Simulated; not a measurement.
The structure below was handed to an optimiser as a first guess. C3H10Al2 (intended: SMILES [AlH2][CH2]C[CH2][AlH2]), positions of Al1 and C2 exchanged.

```xyz
15

Al    -0.8815    -1.3392     0.0323
C     -2.5709    -0.3171     0.4001
C      0.3919    -0.5553     0.3678
C      0.6743     0.5532    -0.6515
Al     2.3703     1.5223    -0.2169
H     -2.8662     0.2262     1.8721
H     -3.6003    -0.0267    -0.7852
H     -0.8710    -1.6579    -1.0318
H     -0.9198    -2.2512     0.6646
H      0.3078    -0.1236     1.3893
H      1.2463    -1.2670     0.3684
H     -0.1469     1.2998    -0.6536
H      0.7764     0.1208    -1.6695
H      2.8646     2.7213    -1.1483
H      3.2248     1.0944     1.0622
```
Charge 0, spin multiplicity 1.

Problem. Where does a relaxation with PBE0/def2-TZVP, restricted take it?

Solution. After 50 energy evaluations the energy has fallen by 395.2 kcal/mol and it is the intended molecule with like atoms exchanged. Against the start: No longer counted as bonds: Al1–C3 (1.53 → 2.94 Å). Newly counted as bonds: C2–C3 (2.97 → 1.53 Å), C2–H6 (1.60 → 1.10 Å), C2–H7 (1.60 → 1.10 Å). The end point (C1): minimum.

Final geometry:
```xyz
15

Al    -1.4201    -2.0260    -0.4829
C     -1.3802    -0.4932     0.7405
C     -0.0121     0.1831     0.8443
C      0.4911     0.7251    -0.4938
Al     2.2105     1.6705    -0.4877
H     -1.7216    -0.8355     1.7291
H     -2.1352     0.2353     0.4171
H     -0.0789    -2.8313    -0.7907
H     -2.7789    -2.5211    -1.1476
H     -0.0470     0.9995     1.5768
H      0.7197    -0.5288     1.2440
H     -0.2588     1.3992    -0.9342
H      0.5882    -0.0940    -1.2271
H      2.7905     2.2555    -1.8486
H      3.0325     1.8616     0.8608
```

Bonds are judged by distance (1.2 times the sum of covalent radii, 1.32 for bridging hydrogen, 1.5 where pieces are held stiffly; atoms across a flat four-ring of two O, N, S or halogen bridges, and doubly bridged s-block atoms, are not joined).

The first relaxation and Hessian took roughly 13 core-minutes.
